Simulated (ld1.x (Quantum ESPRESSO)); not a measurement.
## Reading a pseudo-wave (astatine)

Columns: radius, all-electron u(r) and pseudo u(r) of the 5d shell (level -53.63 eV) of astatine in the configuration [Xe] 4f14 5d10 6s2 6p3.5; LDA (PZ), scalar-relativistic, TM scheme, ld1.x (Quantum ESPRESSO) 7.5.

```
r (bohr)  all-electron  pseudo
   0.088        0.3873  0.0034
   0.175       -0.0068  0.0262
   0.262       -0.4966  0.0836
   0.350       -0.5258  0.1850
   0.438       -0.2307  0.3285
   0.525        0.1584  0.4999
   0.612        0.5140  0.6808
   0.700        0.7861  0.8485
   0.788        0.9617  0.9780
   0.875        1.0526  1.0551
   0.962        1.0798  1.0799
   1.050        1.0610  1.0610
   1.138        1.0114  1.0114
   1.225        0.9439  0.9439
   1.312        0.8670  0.8670
   1.400        0.7857  0.7857
   1.487        0.7060  0.7060
   1.575        0.6287  0.6287
   1.662        0.5572  0.5572
   1.750        0.4906  0.4906
   1.838        0.4302  0.4302
   1.925        0.3765  0.3765
   2.012        0.3285  0.3285
   2.100        0.2855  0.2855
   2.188        0.2475  0.2475
   2.275        0.2146  0.2146
```

Q: How many radial nodes do the two functions have?

A: The all-electron 5d function has n − l − 1 = 2; the pseudo-wave has 0, since the states of the same l below it are removed with the core.

Q: At about which radius was the pseudo-wave matched?

A: 1.05 bohr. The columns agree to 0.0005 from 0.96 bohr on; several derivatives are matched, so the curves merge somewhat inside the radius.

Q: Where does each function peak?

A: Outermost all-electron maximum near 0.96 bohr, pseudo maximum near 0.96 bohr (to the table’s step).

Q: Is the pseudo-wave norm-conserving?

A: Yes: the TM scheme keeps the norm inside the radius equal to the all-electron one, which fixes the energy derivative of the logarithmic derivative at the level.

The run behind this took 2.2 s of wall time on one thread (processor not recorded).
